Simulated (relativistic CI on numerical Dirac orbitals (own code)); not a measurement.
## Level scheme of Fm⁹⁴⁺

Computed by Dirac-Coulomb-Breit CI, separate exchange-only KLI orbitals for each configuration, model QED (radiative potential, 1s self-energy scaled to tabulated hydrogen-like ionisation energies), unscaled Slater integrals (own radial code, finite nucleus).

Configuration list (outside the closed core 1s2): 2s²2p², 2s2p³, 2p⁴, 2s²2p3s, 2s²2p3p, 2s²2p3d, 2p³3s, 2p³3p, 2p³3d, 2s2p²3s, 2s2p²3p, 2s2p²3d, 2s²2p4s, 2s²2p4p, 2s²2p4d, 2s²2p4f. Levels of other configurations are missing.

The lowest level is 2s²2p² ³P0, with 67 % of that term; Hund's rules for 2s²2p² give ³P with J = 0, in agreement.

| No. | Configuration | Term | J | E (eV) | % | Next component (%) | Landé g | Lifetime (s) |
| --- | --- | --- | --- | --- | --- | --- | --- | --- |
| 1 | 2s²2p² | ³P | 0 | 0.0 | 67 | 33 ¹S |  |  |
| 2 | 2s²2p² | ³P | 1 | 6083.0 | 100 |  | 1.441 | 8.11e-13 |
| 3 | 2s²2p² | ¹D | 2 | 6097.3 | 66 | 34 ³P | 1.091 | 3.87e-11 |
| 4 | 2s2p³ | ³P° | 2 | 6597.0 | 50 | 23 ⁵S° | 1.433 | 1.28e-11 |
| 5 | 2s2p³ | ¹P° | 1 | 6734.6 | 32 | 29 ³D° | 1.100 | 3.17e-15 |
| 6 | 2s²2p² | ³P | 2 | 12252.8 | 66 | 34 ¹D | 1.263 | 2.46e-13 |
| 7 | 2s²2p² | ¹S | 0 | 12353.1 | 67 | 33 ³P |  | 2.36e-13 |
| 8 | 2s2p³ | ⁵S° | 2 | 12649.1 | 51 | 46 ³D° | 1.517 | 1.27e-14 |
| 9 | 2s2p³ | ³D° | 3 | 12693.3 | 100 |  | 1.253 | 1.34e-14 |
| 10 | 2s2p³ | ³P° | 0 | 12813.6 | 100 |  |  | 4.11e-15 |
| 11 | 2s2p³ | ³S° | 1 | 12846.8 | 54 | 44 ³D° | 1.280 | 2.09e-15 |
| 12 | 2s2p³ | ¹D° | 2 | 12848.7 | 74 | 21 ³D° | 1.007 | 2.11e-15 |
| 13 | 2s2p³ | ³P° | 1 | 12856.3 | 65 | 33 ¹P° | 1.233 | 3.91e-15 |
| 14 | 2p⁴ | ³P | 2 | 13392.0 | 67 | 33 ¹D | 1.267 | 2.16e-15 |
| 15 | 2p⁴ | ¹S | 0 | 13494.3 | 66 | 34 ³P |  | 2.06e-15 |
| 16 | 2s2p³ | ³P° | 2 | 18916.4 | 50 | 21 ⁵S° | 1.414 | 4.21e-15 |
| 17 | 2s2p³ | ¹P° | 1 | 19053.3 | 34 | 27 ³D° | 1.113 | 1.75e-15 |
| 18 | 2p⁴ | ³P | 1 | 19523.4 | 100 |  | 1.441 | 1.40e-15 |
| 19 | 2p⁴ | ¹D | 2 | 19537.9 | 67 | 33 ³P | 1.087 | 1.42e-15 |
| 20 | 2s²2p3s | ³P° | 0 | 22057.7 | 100 |  |  | 8.36e-16 |
| 21 | 2s²2p3s | ³P° | 1 | 22060.7 | 67 | 33 ¹P° | 1.261 | 7.20e-16 |
| 22 | 2s²2p3p | ³D | 1 | 22199.0 | 74 | 22 ¹P | 0.593 | 5.11e-14 |
| 23 | 2s²2p3p | ³P | 0 | 22290.9 | 66 | 33 ¹S |  | 2.73e-14 |
| 24 | 2s2p²3s | ⁵P | 1 | 22542.9 | 39 | 33 ³S | 1.940 | 8.32e-16 |
| 25 | 2s2p²3s | ³P | 0 | 22612.6 | 66 | 32 ¹S |  | 8.67e-16 |
| 26 | 2s2p²3p | ³P° | 1 | 22700.7 | 33 | 19 ⁵D° | 1.273 | 4.59e-16 |
| 27 | 2s2p²3p | ³P° | 0 | 22705.3 | 54 | 38 ⁵D° |  | 4.17e-14 |
| 28 | 2s²2p3p | ³D | 2 | 24036.0 | 51 | 33 ¹D | 1.118 | 1.71e-14 |
| 29 | 2s²2p3p | ³P | 1 | 24038.1 | 49 | 30 ³S | 1.489 | 2.00e-14 |
| 30 | 2s²2p3d | ³F° | 2 | 24126.8 | 75 | 20 ¹D° | 0.717 | 1.07e-15 |

Energies count from the lowest computed level; ° marks odd parity; lifetimes are radiative, by E1, M1, E2, M2 decay to levels of this space only.

The mean weight of the leading LS term, summed over parents, in these 30 levels is 65 %, and that of the leading jj configuration (from the same eigenvectors) 100 %, so jj coupling describes them better and the LS labels are nominal.

At this charge energies of transitions that change n are usually good to better than 1 %, and those within a shell (Δn = 0) to a few per cent.

LS names give the leading component of a level, which can be under half, so a name can repeat, a term be missing and a line seem to break the LS rules.

Time and hardware: the calculation behind this took 0.71 s of wall time on one thread (processor not recorded).
